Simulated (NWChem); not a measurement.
AlH$_{2}$OF$_{3}$; SMILES of its parts O.[F][Al]([F])[F]

```xyz
7

Al     0.0008    -0.2029    -0.1774
F      0.0012    -1.7233     0.4813
F     -1.4260     0.3553    -0.8359
F      1.4277     0.3590    -0.8322
O     -0.0034     1.0579     1.3085
H      0.7781     1.6290     1.2611
H     -0.7868     1.6262     1.2587
```
Atoms are numbered in this order, from 1.

Program: NWChem. Medium grid unless said otherwise, to which SCAN and Minnesota functionals are sensitive. The geometry was optimised at PBE0/def2-SVP. B3LYP is NWChem's, with the RPA form of VWN correlation. Total energies of different functionals are on different scales.

```
level                                             energy (Ha)  highest occupied level (eV)  orbital gap (eV)  dipole (D)  relative time
------------------------------------------------  -----------  ---------------------------  ----------------  ----------  -------------
B3LYP/def2-SVP                                      -618.2952                        -9.89              9.03        5.23              1
PBE/def2-SVP                                        -617.7671                        -8.09              6.71        5.16              2
Hartree-Fock/def2-SVP                               -616.1578                       -16.03             18.66        5.42              1
LC-BLYP (range parameter 0.33 per bohr)/def2-SVP    -617.5165                       -12.37             13.55        5.26              5
CAM-B3LYP/def2-SVP                                  -618.1923                       -11.76             12.15        5.27              5
LDA (Slater exchange, VWN5)/def2-SVP                -614.7837                        -8.31              6.81        5.24              1
r2SCAN/def2-SVP                                     -618.0905                        -8.69              8.04        5.25              2
RPBE/def2-SVP                                       -618.1901                        -8.01              6.63        5.13              1
LDA (Slater exchange, PW92)/def2-SVP                -614.7670                        -8.30              6.81        5.24              1
```

Relative times are rough (shared machine, one core).
